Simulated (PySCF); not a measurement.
Cost against size for one kind of job: GIAO PBE0/pcSseg-1 NMR shielding, non-relativistic, gas phase in PySCF; work: shieldings, ring-centre shieldings, charges and field gradients. Hardware: one thread of an Intel Xeon at 2.50 GHz, no GPU, shared host. Other jobs ran on the host; a repeat could differ by tens of per cent or more. Peak memory is the resident size of the whole Python process, interpreter and libraries included.

```tsv
species (SMILES)	atoms	electrons	basis functions	SCF cycles	wall time	peak memory
C=CC1=C[C@@H](F)CC1=C	18	66	198	14	87 s	0.87 GiB
Cc1ccc(C)c(F)c1	18	66	198	14	81 s	0.86 GiB
C=CC1=C[C@@H](CF)C1=C	18	66	198	14	83 s	0.86 GiB
C/C=C1\C[C@@H]1N([SiH3])[SiH3]	21	78	215	14	2.0 min	1.0 GiB
CCC1=C[C@H]1N([SiH3])[SiH3]	21	78	215	13	2.2 min	0.88 GiB
FC[C@@H]1C[C@@H](Br)C[Si@H]1F	18	106	229	12	?	?
```

Problem. Estimate the withheld figures.

Solution. `FC[C@@H]1C[C@@H](Br)C[Si@H]1F`: 2.5 min, 1.0 GiB.
